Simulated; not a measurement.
## A basis-limit estimate, worked out

An elementary step of C₂H₁₀BN, closed shell (CH₅B ([BH2][CH3]) + CH₅N ([CH3][NH2]) → CH₆BN ([BH2][NH][CH3]) + CH₄; B–C, H–N broken or loosened, B–N, C–H formed or tightened). “Start” and “end” are the PBE0-D4/def2-TZVP structures reached by relaxing down either side of its saddle point, with the molecules still in contact.

Basis: def2-TZVPP and def2-QZVPP; cores frozen in the correlated methods.

Energies in eV:

| quantity | end | start |
| --- | --- | --- |
| Hartree–Fock, triple zeta (X = 3) | -4375.07841 | -4374.32030 |
| Hartree–Fock, quadruple zeta (X = 4) | -4375.30755 | -4374.54062 |
| MP2 correlation, X = 3 | -19.01771 | -19.45612 |
| MP2 correlation, X = 4 | -20.23535 | -20.67237 |
| CCSD(T) correlation, X = 3 | -21.20587 | -21.61026 |

Q: Work out the step energy at the basis limit: extrapolate Hartree–Fock as E(X) = E∞ + A exp(−7.88 √X) and the MP2 correlation as E(X) = E∞ + B X^−2.97 (the exponents that Neese and Valeev fitted for def2-TZVPP and QZVPP), then add CCSD(T) − MP2 in triple zeta.

A: Each step is linear, so take the differences first (end − start): Hartree–Fock -0.75811 (X = 3) and -0.76693 (X = 4); MP2 correlation 0.43841 and 0.43702; CCSD(T) correlation 0.40439.
Two points give E∞ = E(4) + w [E(4) − E(3)], with w = 1/(exp(7.88 (2 − √3)) − 1) = 0.1377 for Hartree–Fock and w = 1/((4/3)^2.97 − 1) = 0.7407 for the correlation.
Hartree–Fock: -0.76693 + 0.1377 × (-0.00882) = -0.7681 eV.
MP2 correlation: 0.43702 + 0.7407 × (-0.00139) = 0.4360 eV.
CCSD(T) − MP2: 0.40439 − 0.43841 = -0.0340 eV.
Sum: -0.7681 + 0.4360 + (-0.0340) = -0.3661 eV, or -8.44 kcal/mol. Plain CCSD(T) in triple zeta gives -0.3537 eV, so the larger basis shifts the result by -0.0124 eV.

T1 diagnostic: at most 0.012.

The step is the kind of exchange with an N–H group that builds nitride films in atomic layer and chemical vapour deposition.

Labels in which every atom is bracketed show which atoms are joined, not bond orders.

For scale, one of the runs: CCSD(T)/def2-TZVPP, 264 basis functions, launched by `dft run in.yaml --threads 4 --pin off --events-out ev --progress --plain --max-ram 9574MiB`. Time: 2.9 min of wall clock on 4 CPU threads of an Intel Xeon; the host was shared. Peak host memory: 6.8 GiB.
